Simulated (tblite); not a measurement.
Compound: C8H16N2.
Geometry (GFN2-xTB, Å), atoms numbered from 1 in this order:
```xyz
26
C8H16N2 angstrom
C      3.4036    0.9891   -0.2805
C      3.1839   -0.4823   -0.6358
N      1.8221   -0.7847   -1.0122
N      0.9765   -0.9232    0.0274
C     -0.2817   -0.7884   -0.0449
C     -1.1128   -0.3546   -1.2274
C     -1.9968    0.8333   -0.8371
C     -2.8527    0.4906    0.3773
C     -1.9633    0.1145    1.5579
C     -1.0764   -1.0788    1.1960
H      4.4347    1.1570    0.0186
H      3.1814    1.6266   -1.1351
H      2.7500    1.2692    0.5425
H      3.4140   -1.1108    0.2259
H      3.8308   -0.7681   -1.4703
H      1.4938   -0.2598   -1.8227
H     -0.4875   -0.0838   -2.0816
H     -1.7459   -1.1909   -1.5390
H     -2.6324    1.1134   -1.6809
H     -1.3607    1.6900   -0.5986
H     -3.4821    1.3440    0.6394
H     -3.5097   -0.3483    0.1346
H     -1.3317    0.9662    1.8207
H     -2.5764   -0.1311    2.4277
H     -0.3907   -1.3142    2.0098
H     -1.7109   -1.9521    1.0165
```

Method: GFN2-xTB as coded in tblite; computed harmonic values from a numerical Hessian at the method's own geometry, unscaled. This tight-binding method is rough: wavenumbers can miss measured ones by several per cent, in bad cases by 10 to 20. One conformer, not necessarily the lowest.

Harmonic wavenumbers (cm⁻¹): 43.9, 56.4, 91.9, 137.7, 196.5, 238.0, 265.3, 315.8, 336.4, 384.5, 418.0, 449.5, 481.0, 527.7, 636.4, 667.1, 796.1, 811.3, 838.5, 880.4, 904.1, 941.5, 947.7, 968.6, 979.9, 1039.1, 1075.1, 1077.8, 1086.0, 1109.7, 1129.4, 1143.4, 1157.7, 1192.0, 1219.2, 1235.3, 1241.2, 1251.9, 1265.5, 1309.2, 1315.2, 1328.8, 1336.7, 1348.6, 1354.5, 1387.1, 1400.3, 1452.7, 1469.1, 1480.1, 1489.4, 1490.6, 1495.5, 1500.6, 1503.2, 1728.7, 2936.5, 2940.9, 2951.8, 2955.1, 2961.2, 2966.8, 2970.3, 2976.0, 2980.5, 2983.1, 2995.5, 3008.4, 3021.2, 3040.9, 3043.9, 3242.9.

A = 2642, B = 668.2, C = 640.8 MHz; mass 140.131 u (most abundant isotopes); point group C1, symmetry number 1.

Zero-point energy?

½Σν̃ = 50951 cm⁻¹ = 145.68 kcal/mol.

Give the ideal-gas entropy at 298.15 K and 1 bar in the rigid-rotor, harmonic-oscillator model (classical rotation).

Translation 40.75, rotation 30.03, vibration 31.35: S = 102.1 cal/(mol K).

And Cp and H(298.15 K) − H(0)?

Cp = 42.63 cal/(mol K), of which vibrations give 34.68 (their classical limit is 72 R = 143.1); H(298.15 K) − H(0) = 7.33 kcal/mol without the zero-point energy, 4.96 from vibrations.

Which modes carry the vibrational entropy at 298.15 K?

43.9 cm⁻¹: 5.07; 56.4 cm⁻¹: 4.58; 91.9 cm⁻¹: 3.62; 137.7 cm⁻¹: 2.84; 196.5 cm⁻¹: 2.17; 238.0 cm⁻¹: 1.82 cal/(mol K); the other 66 give 11.26 together.

Blend soft modes into free rotors: weight 1/[1 + (100 cm⁻¹/ν̃)⁴] for the oscillator and the rest for a rotor with moment μB/(μ + B), μ = h/(8π²ν), B = 10⁻⁴⁴ kg m². What vibrational entropy results?

28.52 cal/(mol K) in place of 31.35, which changes −T·S at 298.15 K by +0.85 kcal/mol.

How do the functions run with temperature in this model?

```json
{"T (K)": "50", "S (cal/(mol K))": "60.3", "Cp (cal/(mol K))": "13.5", "H − H(0) (kcal/mol)": "0.52", "G − H(0) (kcal/mol)": "-2.50", "ln q(vib)": "0.65"}
{"T (K)": "100", "S (cal/(mol K))": "71.3", "Cp (cal/(mol K))": "19.0", "H − H(0) (kcal/mol)": "1.33", "G − H(0) (kcal/mol)": "-5.80", "ln q(vib)": "1.95"}
{"T (K)": "373.15", "S (cal/(mol K))": "112.8", "Cp (cal/(mol K))": "53.1", "H − H(0) (kcal/mol)": "10.92", "G − H(0) (kcal/mol)": "-31.19", "ln q(vib)": "9.54"}
{"T (K)": "500", "S (cal/(mol K))": "130.7", "Cp (cal/(mol K))": "69.5", "H − H(0) (kcal/mol)": "18.72", "G − H(0) (kcal/mol)": "-46.64", "ln q(vib)": "13.25"}
{"T (K)": "750", "S (cal/(mol K))": "163.7", "Cp (cal/(mol K))": "93.2", "H − H(0) (kcal/mol)": "39.27", "G − H(0) (kcal/mol)": "-83.52", "ln q(vib)": "20.73"}
{"T (K)": "1000", "S (cal/(mol K))": "192.8", "Cp (cal/(mol K))": "108.8", "H − H(0) (kcal/mol)": "64.65", "G − H(0) (kcal/mol)": "-128.17", "ln q(vib)": "28.04"}
```

q(vib) and H(0) count from the zero-point level.

What must be added to the electronic energy to get the Gibbs energy at 298.15 K and 1 bar?

ZPE + [H(298.15 K) − H(0)] − T·S = 145.68 + 7.33 − 30.45 = 122.56 kcal/mol.

Hindered rotation and anharmonicity are outside this model. Other conformers, if any are populated, would add a mixing term that is left out. The structure is chiral; the term R ln 2 for an equal mix with its mirror image is left out.
